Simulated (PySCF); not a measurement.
The scaffold SiH2Cl-X carries different groups X. Isolated molecules, 0 K electronic values unless said otherwise. One relaxed conformer stands for each flexible species; it need not be the lowest. Strings in code marks are SMILES.

The numbers are results of PBE-D3(BJ)/def2-TZVP // PBE0-D4/def2-TZVP in PySCF, not measurements. All candidates: neutral, multiplicity 1. Excitations are Tamm–Dancoff values on a coarser integration grid. The basis has no diffuse functions, so Rydberg states are missing or too high.

- HOMO–LUMO gap = 5.38 eV
- S1 excitation (TDA) = 5.43 eV
- HOMO = -6.77 eV

### Question
Which member has these values?
A) `CC#C[SiH2]Cl`
B) `[AlH2][SiH2]Cl`
C) `CN(C)[SiH2]Cl` (C–N–Si–Cl torsion 79°)
D) `CC(=O)[SiH2]Cl` (O–C–Si–Cl torsion 180°)

### Answer
A, `CC#C[SiH2]Cl`. The others give `[AlH2][SiH2]Cl`: 3.36 eV, 3.64 eV, -6.45 eV; `CC(=O)[SiH2]Cl` (O–C–Si–Cl torsion 180°): 3.15 eV, 3.46 eV, -5.77 eV; `CN(C)[SiH2]Cl` (C–N–Si–Cl torsion 79°): 5.41 eV, 5.49 eV, -5.58 eV
